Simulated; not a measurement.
Born–Oppenheimer molecular dynamics of CH₆BFO (10 atoms, charge 0, multiplicity 1). It starts at the highest image of a converged band, a first-order saddle point between two minima.

Level of theory: RKS PBE/def2-SVP.

```
ensemble                      : NVE (velocity Verlet)
time step                     : 0.5 fs
steps asked                   : 200
starting velocities drawn for : 300 K
seed                          : 9873
```

Frames 0.5 fs apart, positions in Å, forces in eV/Å.

Velocities at 60 fs (Å/ps):

```
B 3.64 -12.20 4.43
O 0.19 -5.91 -4.90
H 3.22 -2.89 -3.21
C 0.20 -4.27 -2.89
H 5.49 1.04 29.04
H -4.61 4.36 -2.14
H -15.80 1.26 15.27
H 18.98 -10.22 22.52
F -3.07 14.20 0.06
H 6.21 14.34 2.18
```

```xyz
10
Properties=species:S:1:pos:R:3:forces:R:3 time_fs=60 energy_less_start_eV=-0.203 T=497
B 0.075 -0.273 0.110 -0.73 0.22 1.54
O 0.180 -0.167 1.522 0.12 0.14 -0.55
H -0.674 -0.278 1.980 0.04 -0.18 -0.19
C 1.368 -0.031 -0.699 0.08 -0.21 -0.55
H 2.187 -0.698 -0.366 0.12 0.08 0.05
H 1.179 -0.211 -1.772 0.14 -0.01 -0.18
H 1.675 1.030 -0.594 0.10 -0.07 0.09
H -1.047 -0.549 -0.291 0.19 -0.11 -0.24
F -0.310 2.155 0.404 0.33 -0.15 0.82
H 0.065 1.676 1.158 -0.40 0.29 -0.81
10
Properties=species:S:1:pos:R:3:forces:R:3 time_fs=60.5 energy_less_start_eV=-0.205 T=498
B 0.077 -0.279 0.113 -0.56 0.27 1.48
O 0.180 -0.170 1.519 0.21 0.17 -0.44
H -0.673 -0.279 1.978 -0.01 -0.19 -0.16
C 1.368 -0.033 -0.701 0.15 -0.24 -0.37
H 2.190 -0.698 -0.352 0.01 0.17 -0.06
H 1.177 -0.209 -1.773 0.18 -0.04 -0.18
H 1.668 1.030 -0.586 0.09 -0.11 0.06
H -1.038 -0.554 -0.280 -0.01 -0.16 -0.34
F -0.311 2.162 0.404 0.37 -0.19 0.88
H 0.068 1.683 1.158 -0.43 0.32 -0.87
10
Properties=species:S:1:pos:R:3:forces:R:3 time_fs=61 energy_less_start_eV=-0.204 T=497
B 0.079 -0.285 0.115 -0.38 0.31 1.41
O 0.180 -0.173 1.517 0.30 0.20 -0.32
H -0.671 -0.281 1.976 -0.06 -0.20 -0.14
C 1.368 -0.035 -0.703 0.20 -0.26 -0.20
H 2.193 -0.697 -0.338 -0.09 0.25 -0.18
H 1.175 -0.207 -1.775 0.22 -0.06 -0.17
H 1.660 1.031 -0.578 0.09 -0.14 0.03
H -1.028 -0.560 -0.270 -0.23 -0.22 -0.44
F -0.313 2.169 0.404 0.37 -0.19 0.87
H 0.070 1.692 1.156 -0.43 0.31 -0.86
10
Properties=species:S:1:pos:R:3:forces:R:3 time_fs=61.5 energy_less_start_eV=-0.202 T=495
B 0.080 -0.291 0.118 -0.19 0.35 1.30
O 0.180 -0.175 1.514 0.38 0.22 -0.19
H -0.669 -0.284 1.974 -0.10 -0.20 -0.11
C 1.368 -0.037 -0.704 0.24 -0.28 -0.03
H 2.195 -0.695 -0.324 -0.18 0.32 -0.29
H 1.174 -0.205 -1.777 0.26 -0.08 -0.15
H 1.653 1.031 -0.570 0.09 -0.17 0.00
H -1.019 -0.566 -0.261 -0.43 -0.27 -0.54
F -0.314 2.176 0.404 0.33 -0.13 0.78
H 0.070 1.701 1.152 -0.39 0.26 -0.76
10
Properties=species:S:1:pos:R:3:forces:R:3 time_fs=62 energy_less_start_eV=-0.199 T=492
B 0.082 -0.297 0.122 -0.03 0.37 1.16
O 0.181 -0.178 1.511 0.44 0.24 -0.06
H -0.668 -0.287 1.971 -0.13 -0.21 -0.08
C 1.369 -0.040 -0.706 0.25 -0.28 0.12
H 2.198 -0.693 -0.310 -0.25 0.36 -0.39
H 1.174 -0.203 -1.780 0.29 -0.10 -0.13
H 1.646 1.030 -0.562 0.09 -0.20 -0.03
H -1.010 -0.573 -0.253 -0.60 -0.31 -0.62
F -0.316 2.183 0.405 0.24 -0.03 0.61
H 0.070 1.710 1.146 -0.30 0.16 -0.59
10
Properties=species:S:1:pos:R:3:forces:R:3 time_fs=62.5 energy_less_start_eV=-0.195 T=488
B 0.083 -0.303 0.125 0.09 0.38 0.99
O 0.181 -0.181 1.509 0.49 0.26 0.10
H -0.667 -0.290 1.968 -0.15 -0.21 -0.06
C 1.369 -0.042 -0.707 0.24 -0.28 0.25
H 2.199 -0.690 -0.298 -0.30 0.39 -0.48
H 1.174 -0.201 -1.782 0.32 -0.11 -0.09
H 1.639 1.029 -0.554 0.09 -0.21 -0.06
H -1.004 -0.581 -0.247 -0.73 -0.35 -0.67
F -0.317 2.190 0.405 0.12 0.11 0.37
H 0.069 1.720 1.139 -0.18 0.01 -0.35
10
Properties=species:S:1:pos:R:3:forces:R:3 time_fs=63 energy_less_start_eV=-0.190 T=484
B 0.085 -0.308 0.129 0.16 0.37 0.78
O 0.181 -0.184 1.506 0.52 0.28 0.27
H -0.667 -0.295 1.965 -0.15 -0.21 -0.05
C 1.369 -0.044 -0.709 0.21 -0.26 0.37
H 2.200 -0.685 -0.287 -0.31 0.39 -0.55
H 1.175 -0.200 -1.785 0.35 -0.13 -0.05
H 1.632 1.028 -0.547 0.09 -0.21 -0.09
H -0.999 -0.589 -0.242 -0.81 -0.37 -0.71
F -0.318 2.197 0.406 -0.03 0.28 0.09
H 0.067 1.731 1.131 -0.03 -0.16 -0.06
10
Properties=species:S:1:pos:R:3:forces:R:3 time_fs=63.5 energy_less_start_eV=-0.184 T=478
B 0.086 -0.314 0.133 0.18 0.34 0.52
O 0.182 -0.187 1.504 0.52 0.30 0.46
H -0.666 -0.299 1.961 -0.14 -0.20 -0.04
C 1.370 -0.047 -0.710 0.15 -0.22 0.46
H 2.200 -0.680 -0.277 -0.29 0.36 -0.59
H 1.177 -0.199 -1.788 0.37 -0.13 -0.01
H 1.626 1.026 -0.539 0.09 -0.21 -0.12
H -0.996 -0.598 -0.239 -0.82 -0.37 -0.71
F -0.320 2.204 0.406 -0.19 0.47 -0.21
H 0.066 1.740 1.123 0.13 -0.34 0.25
10
Properties=species:S:1:pos:R:3:forces:R:3 time_fs=64 energy_less_start_eV=-0.179 T=474
B 0.088 -0.320 0.137 0.13 0.30 0.23
O 0.182 -0.189 1.501 0.51 0.32 0.66
H -0.666 -0.304 1.958 -0.11 -0.20 -0.04
C 1.370 -0.049 -0.712 0.06 -0.18 0.53
H 2.200 -0.674 -0.268 -0.25 0.32 -0.62
H 1.179 -0.199 -1.792 0.39 -0.14 0.04
H 1.619 1.023 -0.532 0.10 -0.19 -0.15
H -0.995 -0.609 -0.238 -0.77 -0.35 -0.69
F -0.321 2.211 0.407 -0.34 0.64 -0.49
H 0.064 1.749 1.115 0.28 -0.51 0.52
10
Properties=species:S:1:pos:R:3:forces:R:3 time_fs=64.5 energy_less_start_eV=-0.176 T=470
B 0.089 -0.325 0.141 0.04 0.24 -0.10
O 0.183 -0.192 1.498 0.48 0.33 0.88
H -0.667 -0.310 1.954 -0.07 -0.19 -0.04
C 1.370 -0.052 -0.713 -0.04 -0.13 0.58
H 2.199 -0.667 -0.261 -0.18 0.25 -0.63
H 1.183 -0.198 -1.795 0.39 -0.15 0.08
H 1.613 1.020 -0.525 0.10 -0.16 -0.18
H -0.996 -0.620 -0.238 -0.66 -0.32 -0.64
F -0.322 2.219 0.407 -0.45 0.76 -0.69
H 0.064 1.757 1.109 0.40 -0.64 0.73
10
Properties=species:S:1:pos:R:3:forces:R:3 time_fs=65 energy_less_start_eV=-0.174 T=469
B 0.091 -0.330 0.145 -0.10 0.16 -0.45
O 0.184 -0.195 1.496 0.44 0.35 1.10
H -0.667 -0.316 1.951 -0.03 -0.18 -0.05
C 1.371 -0.055 -0.714 -0.17 -0.06 0.61
H 2.197 -0.660 -0.256 -0.08 0.16 -0.61
H 1.187 -0.198 -1.797 0.39 -0.15 0.12
H 1.608 1.017 -0.518 0.10 -0.12 -0.20
H -0.998 -0.631 -0.240 -0.51 -0.27 -0.57
F -0.324 2.226 0.407 -0.50 0.81 -0.78
H 0.064 1.763 1.104 0.45 -0.69 0.82
10
Properties=species:S:1:pos:R:3:forces:R:3 time_fs=65.5 energy_less_start_eV=-0.175 T=470
B 0.092 -0.336 0.149 -0.27 0.07 -0.81
O 0.184 -0.197 1.494 0.38 0.36 1.32
H -0.668 -0.322 1.947 0.02 -0.16 -0.05
C 1.371 -0.057 -0.715 -0.30 0.00 0.63
H 2.196 -0.652 -0.252 0.04 0.06 -0.58
H 1.193 -0.199 -1.800 0.39 -0.15 0.15
H 1.602 1.014 -0.512 0.11 -0.08 -0.22
H -1.002 -0.644 -0.243 -0.33 -0.22 -0.48
F -0.325 2.233 0.408 -0.48 0.78 -0.74
H 0.066 1.767 1.102 0.43 -0.67 0.79
```

Of the whole run (100 fs, mean temperature of the second half 448 K): The conserved energy stayed within 0.077 meV per atom of its start (net change 0.017 meV per atom), so the integration is sound. The kinetic energy rose, since the run started high on the potential surface and went downhill. It ends in pieces (CH5BO + FH), so much of that is their flight and rotation, not heat. A run of 0.1 ps of so small a system gives no equilibrium averages. The orbitals stay closed-shell, which can raise the energy where a bond breaks towards radicals; this wasn't checked here.

The run took 4.4 min on 2 threads of Intel(R) Xeon(R) Platinum 8259CL CPU @ 2.50GHz (Skylake/Cascade Lake) (shared host), peak memory 0.13 GiB.
